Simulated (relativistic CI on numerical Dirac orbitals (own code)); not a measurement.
Electric-dipole transitions in Sg⁶⁴⁺

Computed by Dirac-Coulomb-Breit CI, KLI orbitals optimised for each configuration, QED by a radiative potential, unscaled Slater integrals (own radial code, finite nucleus).

Configuration list (outside the closed core [Ar] 3d10): 4s²4p⁶4d⁶, 4s²4p⁶4d⁵4f, 4s²4p⁵4d⁷, 4s²4p⁴4d⁸, 4s4p⁶4d⁷, 4s4p⁶4d⁶4f, 4p⁶4d⁸, 4s²4p⁶4d⁵5s, 4s4p⁵4d⁸, 4s²4p⁶4d⁵5d, 4s²4p⁴4d⁷5s, 4s²4p⁶4d⁴5s², 4s²4p⁶4d⁵6s, 4s4p⁶4d⁶5s, 4p⁶4d⁷5s, 4s4p⁶4d⁵5s². Levels of other configurations are missing.

```csv
λ vac (Å),Lower,Upper,A (s⁻¹),log gf,S velocity/length
23.443,4s²4p⁶4d⁶ ³P2 [2],4s²4p⁶4d⁵4f ³D°1 [161],2.32e+12,-0.24,0.77
23.845,4s²4p⁶4d⁶ ³F4 [1],4s²4p⁶4d⁵4f ³D°3 [143],7.23e+12,0.63,0.73
23.876,4s²4p⁶4d⁶ ³P2 [2],4s²4p⁶4d⁵4f ³D°2 [147],1.12e+12,-0.32,0.75
23.896,4s²4p⁶4d⁶ ³P2 [2],4s²4p⁶4d⁵4f ³D°1 [146],9.19e+12,0.37,0.76
23.910,4s²4p⁶4d⁶ ³F4 [1],4s²4p⁶4d⁵4f ³F°4 [139],2.18e+12,0.23,0.77
24.036,4s²4p⁶4d⁶ ³P0 [3],4s²4p⁶4d⁵4f ³D°1 [161],9.87e+12,0.41,0.77
24.041,4s²4p⁶4d⁶ ³F4 [1],4s²4p⁶4d⁵4f ³F°4 [135],9.73e+12,0.88,0.76
24.078,4s²4p⁶4d⁶ ³P2 [2],4s²4p⁶4d⁵4f ³D°3 [143],4.83e+12,0.47,0.79
24.082,4s²4p⁶4d⁶ ³F4 [1],4s²4p⁶4d⁵4f ³D°3 [133],4.43e+12,0.43,0.73
24.105,4s²4p⁶4d⁶ ³P2 [2],4s²4p⁶4d⁵4f ³P°2 [141],2.64e+12,0.06,0.74
24.249,4s²4p⁶4d⁶ ³P2 [2],4s²4p⁶4d⁵4f ¹D°2 [137],5.15e+12,0.36,0.75
24.271,4s²4p⁶4d⁶ ³F4 [1],4s²4p⁶4d⁵4f ³G°5 [128],5.39e+11,-0.28,0.76
24.292,4s²4p⁶4d⁶ ³P2 [2],4s²4p⁶4d⁵4f ³D°2 [134],1.33e+12,-0.23,0.76
24.320,4s²4p⁶4d⁶ ³P2 [2],4s²4p⁶4d⁵4f ³D°3 [133],5.04e+12,0.50,0.75
24.445,4s²4p⁶4d⁶ ³F4 [1],4s²4p⁶4d⁵4f ³G°5 [122],8.31e+12,0.91,0.76
28.388,4s²4p⁶4d⁶ ³G5 [7],4s²4p⁵4d⁷ ³G°4 [181],8.45e+11,-0.04,0.71
28.460,4s²4p⁶4d⁶ ³H6 [8],4s²4p⁵4d⁷ ³G°5 [180],1.05e+12,0.15,0.71
28.733,4s²4p⁶4d⁶ ³F4 [1],4s²4p⁵4d⁷ ³D°3 [54],6.07e+11,-0.28,0.75
28.922,4s²4p⁶4d⁶ ³F4 [1],4s²4p⁵4d⁷ ³F°4 [52],4.51e+11,-0.29,0.99
28.993,4s²4p⁶4d⁶ ³H6 [8],4s²4p⁵4d⁷ ³H°6 [173],9.14e+11,0.18,0.78
29.152,4s²4p⁶4d⁶ ³G5 [7],4s²4p⁵4d⁷ ³H°5 [170],8.26e+11,0.06,0.83
29.206,4s²4p⁶4d⁶ ⁵D4 [5],4s²4p⁵4d⁷ ⁵D°4 [162],6.96e+11,-0.10,0.82
29.809,4s²4p⁶4d⁶ ³F4 [1],4s²4p⁵4d⁷ ³G°5 [48],5.43e+11,-0.10,0.88
29.923,4s²4p⁶4d⁶ ⁵D4 [5],4s²4p⁵4d⁷ ⁵G°5 [149],5.51e+11,-0.09,0.79
30.543,4s²4p⁶4d⁶ ⁵D3 [4],4s²4p⁶4d⁵4f ³F°4 [139],5.26e+11,-0.18,0.69
30.774,4s²4p⁶4d⁶ ⁵D4 [5],4s²4p⁶4d⁵4f ³G°5 [136],6.79e+11,0.03,0.68
30.990,4s²4p⁶4d⁶ ³G5 [7],4s²4p⁶4d⁵4f ³H°6 [140],7.51e+11,0.15,0.69
31.206,4s²4p⁶4d⁶ ⁵D3 [4],4s²4p⁶4d⁵4f ³F°4 [126],4.67e+11,-0.21,0.64
31.215,4s²4p⁶4d⁶ ³H6 [8],4s²4p⁶4d⁵4f ³I°7 [138],9.63e+11,0.32,0.69
31.664,4s²4p⁶4d⁶ ³F4 [1],4s²4p⁶4d⁵4f ³G°5 [43],4.34e+11,-0.14,0.61
```

Terms are leading LS components. Brackets give the number of a level in order of energy, since labels repeat. The list gives strong lines, with weight on those to low levels, among the lowest 200 of 2774 levels, so that lines to higher ones, which can be the strongest, are missing. Levels whose partners in the same complex of configurations lie outside the list can be far off, and so can their lines. Rates are taken at the computed energies, electric ones in the length gauge. A velocity-to-length ratio far from 1 marks an uncertain rate.

At this charge energies of transitions that change n are usually good to better than 1 %, and those within a shell (Δn = 0) to a few per cent.

LS names give the leading component of a level, which can be under half, so a name can repeat, a term be missing and a line seem to break the LS rules.

Cost: the calculation behind this needed 1.7 s of wall time on one thread (processor not recorded).
